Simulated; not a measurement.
Tb2+, 63 electrons, occupied as [Xe] 4f9.

Calculated with a radial shooting solver on a logarithmic mesh with Libxc functionals: Dirac Kohn-Sham, LDA (Slater exchange, Perdew-Wang correlation), spin-unpolarised, spherical densities, finite nucleus; open shells fill j = l - 1/2 first; Fermi nuclear charge, rms radius 5.06 fm.

Energy parts (Ry):
total: -23419.2054
kinetic: 25602.0580
electron-nucleus: -57600.2825
Hartree: 9077.2655
exchange-correlation: -498.2464

Orbitals (lengths in bohr, moments of r in powers of bohr; <r^-3> diverges for s and p1/2; r(90%) holds 90 % of the orbital's charge):
[
 {"orbital": "1s1/2", "occ.": "2", "eigenvalue (Ry)": "-3804.352", "r(90%)": "0.0390", "<r>": "0.02152", "<r^-3>": "-"},
 {"orbital": "2s1/2", "occ.": "2", "eigenvalue (Ry)": "-631.2492", "r(90%)": "0.142", "<r>": "0.09102", "<r^-3>": "-"},
 {"orbital": "2p1/2", "occ.": "2", "eigenvalue (Ry)": "-600.2215", "r(90%)": "0.125", "<r>": "0.07592", "<r^-3>": "-"},
 {"orbital": "2p3/2", "occ.": "4", "eigenvalue (Ry)": "-545.4132", "r(90%)": "0.135", "<r>": "0.08286", "<r^-3>": "10440"},
 {"orbital": "3s1/2", "occ.": "2", "eigenvalue (Ry)": "-140.7319", "r(90%)": "0.351", "<r>": "0.2392", "<r^-3>": "-"},
 {"orbital": "3p1/2", "occ.": "2", "eigenvalue (Ry)": "-127.1945", "r(90%)": "0.344", "<r>": "0.2288", "<r^-3>": "-"},
 {"orbital": "3p3/2", "occ.": "4", "eigenvalue (Ry)": "-115.8850", "r(90%)": "0.362", "<r>": "0.2420", "<r^-3>": "2227"},
 {"orbital": "3d3/2", "occ.": "4", "eigenvalue (Ry)": "-92.45254", "r(90%)": "0.334", "<r>": "0.2142", "<r^-3>": "375.9"},
 {"orbital": "3d5/2", "occ.": "6", "eigenvalue (Ry)": "-89.98241", "r(90%)": "0.340", "<r>": "0.2183", "<r^-3>": "332.7"},
 {"orbital": "4s1/2", "occ.": "2", "eigenvalue (Ry)": "-28.63549", "r(90%)": "0.779", "<r>": "0.5418", "<r^-3>": "-"},
 {"orbital": "4p1/2", "occ.": "2", "eigenvalue (Ry)": "-23.33163", "r(90%)": "0.806", "<r>": "0.5530", "<r^-3>": "-"},
 {"orbital": "4p3/2", "occ.": "4", "eigenvalue (Ry)": "-20.80204", "r(90%)": "0.850", "<r>": "0.5835", "<r^-3>": "498.4"},
 {"orbital": "4d3/2", "occ.": "4", "eigenvalue (Ry)": "-12.04729", "r(90%)": "0.931", "<r>": "0.6182", "<r^-3>": "71.35"},
 {"orbital": "4d5/2", "occ.": "6", "eigenvalue (Ry)": "-11.59067", "r(90%)": "0.947", "<r>": "0.6291", "<r^-3>": "62.19"},
 {"orbital": "4f5/2", "occ.": "6", "eigenvalue (Ry)": "-1.27997", "r(90%)": "1.55", "<r>": "0.8855", "<r^-3>": "8.462"},
 {"orbital": "4f7/2", "occ.": "3", "eigenvalue (Ry)": "-1.22205", "r(90%)": "1.59", "<r>": "0.9031", "<r^-3>": "8.105"},
 {"orbital": "5s1/2", "occ.": "2", "eigenvalue (Ry)": "-4.52159", "r(90%)": "1.92", "<r>": "1.326", "<r^-3>": "-"},
 {"orbital": "5p1/2", "occ.": "2", "eigenvalue (Ry)": "-3.08854", "r(90%)": "2.19", "<r>": "1.493", "<r^-3>": "-"},
 {"orbital": "5p3/2", "occ.": "4", "eigenvalue (Ry)": "-2.76026", "r(90%)": "2.34", "<r>": "1.594", "<r^-3>": "63.53"},
 {"orbital": "5d3/2", "occ.": "0", "eigenvalue (Ry)": "-1.02452", "r(90%)": "3.74", "<r>": "2.427", "<r^-3>": "3.860"},
 {"orbital": "5d5/2", "occ.": "0", "eigenvalue (Ry)": "-1.00051", "r(90%)": "3.82", "<r>": "2.478", "<r^-3>": "3.309"},
 {"orbital": "6s1/2", "occ.": "0", "eigenvalue (Ry)": "-1.05283", "r(90%)": "4.85", "<r>": "3.382", "<r^-3>": "-"}
]

The highest occupied level is 4f7/2 at -16.627 eV. For comparison, the ionisation energy in NIST's Atomic Spectra Database is 21.82 eV (semi-empirical). In exact Kohn-Sham theory the highest level is minus the ionisation energy, but local and semilocal functionals leave it too shallow, through self-interaction and a potential that decays too fast; potentials with the right tail come closer.

Beside tabulated values, note that spin-unpolarised runs miss the spin-polarisation part of the exchange energy of open shells.

Time and hardware: the run behind this took 0.24 s of wall time on one thread (processor not recorded).
